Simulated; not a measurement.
Total energies of In(NMe2Et)H3 (C₄H₁₄InN) from the program at PBE-D4/def2-TZVP, gas phase (1 Eh = 27.2114 eV = 2625.5 kJ/mol). The reference geometry is relaxed at r2SCAN-D4/def2-SVP.

```xyz
20

In   -1.484   -1.721   -0.012
N    -0.107    0.216    0.385
C    -0.949    1.167    1.123
C     1.034   -0.190    1.215
C     0.324    0.839   -0.887
C     1.157   -0.056   -1.787
H    -0.388    2.092    1.360
H    -1.297    0.706    2.057
H    -1.827    1.429    0.515
H     1.620   -0.966    0.706
H     1.690    0.674    1.444
H     0.660   -0.611    2.160
H    -0.597    1.137   -1.413
H     0.881    1.772   -0.652
H     1.336    0.463   -2.741
H     0.637   -1.001   -2.008
H     2.140   -0.294   -1.354
H    -2.184   -1.740    1.585
H    -0.249   -2.895   -0.374
H    -2.396   -1.022   -1.324
```

```json
{"state": "charge 0 singlet", "geometry": "reference", "energy (Eh)": "-405.49074"}
{"state": "charge 1 doublet", "geometry": "reference", "energy (Eh)": "-405.16572"}
{"state": "free In atom (doublet)", "geometry": "–", "energy (Eh)": "-190.11735"}
{"state": "free N atom (quartet)", "geometry": "–", "energy (Eh)": "-54.53214"}
{"state": "free C atom (triplet)", "geometry": "–", "energy (Eh)": "-37.79597"}
{"state": "free H atom (doublet)", "geometry": "–", "energy (Eh)": "-0.49962"}
```

In the def2 sets In takes a core potential; there is no spin–orbit coupling.

Q: Work out the vertical ionisation energy to the doublet.

A: E(charge 1 doublet) − E(charge 0 singlet) = -405.16572 − (-405.49074) = 0.32502 Eh = 8.84 eV. For comparison, −ε of the highest occupied level is 6.07 eV at this level, 2.77 eV less.

Q: What is the binding energy per atom against free atoms?

A: Atoms: 1 × (-190.11735) + 1 × (-54.53214) + 4 × (-37.79597) + 14 × (-0.49962) = -402.82805 Eh. Binding: -402.82805 − (-405.49074) = 2.66269 Eh = 72.46 eV, or 3.62 eV for each of 20 atoms (no zero-point energy, no counterpoise term).

At PBE-D4/def2-TZVP the gap within one spin of the charge 1 doublet nearly closes, so an electron or hole may be smeared out by delocalisation error.

Run times: of two timed runs behind this (PBE-D4/def2-TZVP single point; inputs of 20 atoms), the shorter needed 6.5 s of wall time and the longer 9.5 s, on one NVIDIA H100 GPU, with 2 threads of AMD EPYC 7R13. Launch command: `dft run in.yaml --threads 2 --pin off --events-out ev --progress --plain --max-ram 32768MiB --backend cuda --devices 0, --max-vram 18GiB`. The hosts and some GPUs were shared, so the times are rough. The program was a development build.
